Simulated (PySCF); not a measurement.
How the numbers were obtained: σ from GIAO-PBE0/pcSseg-1, geometry: GFN2-xTB, in PySCF (fast rotation and ring inversion assumed for equivalent nuclei, one computed conformer, gas phase, non-relativistic).

Referencing at the same level of theory: ¹H (σref 31.72) and ¹³C (σref 186.93) vs TMS. Shifts are as computed. Against solution values, carbons near 30 ppm lie about +3 ppm off and those near 130 ppm about +5 ppm; carbons on Cl a further +6 ppm (rms about the fit 2.1 ppm; single classes can miss by 10 ppm). Of 1328 compounds with measured shifts, 309 miss one by over three times the rms of a fit or turn the order of signals round; such compounds aren't used in these exercises. Signals without a measured value on file couldn't be tested in this way; 1H shifts scatter by 0.2 ppm about their fit, and single ones miss by 0.5 ppm. Carbons bonded to Cl come out too deshielded.

Q: Order these molecules by the shift of their most deshielded carbon, lowest δ first.
A. C=N[C@H]1CC1=C
B. C=C/C=C/CCF
C. CC#C[SiH2][SiH3]
D. C/C=C\C=C\CF

A: C (116.1 ppm, alkyne carbon), D (136.0 ppm, alkene CH), B (145.7 ppm, alkene CH), A (152.3 ppm, C=N carbon).

Q: Order these molecules by the shift of their most shielded carbon-bound hydrogen, lowest δ first.
A. CC#C[SiH2][SiH3]
B. C=C(C#N)CC
C. C=C/C=C/CCF
D. C=N[C@H]1CC1=C
E. FC(F)(Cl)C#CCCl

A: B (1.27 ppm, hydrogen on a methyl carbon), D (1.77 ppm, hydrogen on a three-membered-ring carbon), A (2.08 ppm, hydrogen on a propargylic methyl carbon), C (2.42 ppm, hydrogen on an allylic sp3 CH2), E (4.35 ppm, hydrogen on a propargylic sp3 CH2 bonded to Cl).

Q: How many ¹³C and ¹H signals does each give (equivalence by symmetry and fast rotation, but not about amide C–N or C=N bonds)? `FC(F)(Cl)C#CCCl`, `CC#C[SiH2][SiH3]`, `C=C(C#N)CC`, `C=N[C@H]1CC1=C`, `C/C=C\C=C\CF`, `C=C/C=C/CCF`

A: FC(F)(Cl)C#CCCl: 4 C, 1 H; CC#C[SiH2][SiH3]: 3 C, 3 H; C=C(C#N)CC: 5 C, 4 H; C=N[C@H]1CC1=C: 5 C, 7 H; C/C=C\C=C\CF: 6 C, 6 H; C=C/C=C/CCF: 6 C, 7 H.

Run times: 6 timed runs behind this (PBE0/pcSseg-1 NMR shielding; inputs of 10 to 16 atoms) needed 10 to 19 s of wall time each (median 15 s), on one thread of AMD EPYC 9R45 or Arm Neoverse V1 (where recorded). Some hosts were shared with other jobs, which can slow a run.
